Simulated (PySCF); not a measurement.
Molecule: `InChI=1S/C3H7FOSi/c1-5-3-2(4)6-3/h2-3H,6H2,1H3/t2-,3-/m1/s1`.

Molfile (atoms numbered from 1):
```
C3H7FOSi
     RDKit          3D

 13 13  0  0  0  0  0  0  0  0999 V2000
    1.9481    0.2423   -0.6471 C   0  0  0  0  0  0  0  0  0  0  0  0
    1.1807   -0.0269    0.4950 O   0  0  0  0  0  0  0  0  0  0  0  0
   -0.1387    0.3544    0.3572 C   0  0  2  0  0  0  0  0  0  0  0  0
   -1.6019   -0.3118    1.3291 Si  0  0  0  0  0  4  0  0  0  0  0  0
   -1.0970   -0.4727   -0.4773 C   0  0  1  0  0  0  0  0  0  0  0  0
   -1.6978    0.1076   -1.5523 F   0  0  0  0  0  0  0  0  0  0  0  0
    1.5613   -0.2839   -1.5401 H   0  0  0  0  0  0  0  0  0  0  0  0
    2.9723   -0.1022   -0.4502 H   0  0  0  0  0  0  0  0  0  0  0  0
    1.9736    1.3254   -0.8741 H   0  0  0  0  0  0  0  0  0  0  0  0
   -0.2945    1.4331    0.1551 H   0  0  0  0  0  0  0  0  0  0  0  0
   -2.5949    0.6999    1.7659 H   0  0  0  0  0  0  0  0  0  0  0  0
   -1.5058   -1.5338    2.1647 H   0  0  0  0  0  0  0  0  0  0  0  0
   -0.6975   -1.4707   -0.7170 H   0  0  0  0  0  0  0  0  0  0  0  0
  1  2  1  0
  2  3  1  0
  3  4  1  0
  4  5  1  0
  5  6  1  0
  5  3  1  0
  1  7  1  0
  1  8  1  0
  1  9  1  0
  3 10  1  6
  4 11  1  0
  4 12  1  0
  5 13  1  6
M  END
```

Spin–spin couplings on one PBE0-D3(BJ)/def2-SVP geometry, PySCF 2.14.0 with density-fitted response routines, gas phase, non-relativistic, equivalent pairs averaged (spin–dipole term only in couplings to heteroatoms); isotopes $^{29}$Si, $^{1}$H, $^{13}$C, $^{19}$F; basis pcJ-1.

Problem. How do the couplings (Hz) change with the functional? Times are CPU seconds on shared hosts with different chips, so compare them loosely.

Solution. 
```
functional  functions  $^{1}J$(Si4,H12)  $^{1}J$(Si4,H11)  $^{1}J$(C5,F6)  $^{1}J$(C5,H13)  $^{1}J$(C3,H10)  $^{1}J$(C1,H7)  $^{1}J$(Si4,C5)  core-s
        HF        236            -323.2            -322.5          -220.2            210.3            195.5           178.1           -107.6      44
       LDA        236            -226.1            -227.2          -364.1            137.2            125.9           110.8             -4.1      25
       PBE        236            -244.4            -246.3          -379.2            160.5            147.4           133.3            -16.7      37
       KT2        236            -278.5            -280.8          -380.7            172.3            157.8           141.0            -14.5      37
     B3LYP        236            -273.9            -274.8          -346.2            174.2            160.9           146.4            -28.5      75
      PBE0        236            -256.7            -257.4          -339.9            165.5            152.4           138.2            -30.6      50
     B97-2        236            -265.8            -266.6          -330.8            158.3            145.6           132.7            -39.8      49
 BHandHLYP        236            -290.8            -290.7          -297.6            186.0            172.3           157.8            -47.8      57
 CAM-B3LYP        236            -271.9            -272.2          -322.3            171.4            158.3           143.9            -30.6      71
```

Hardware used for the timed runs behind this: one thread of Arm Neoverse N1 or Arm Neoverse V1. The machines were shared with other jobs.
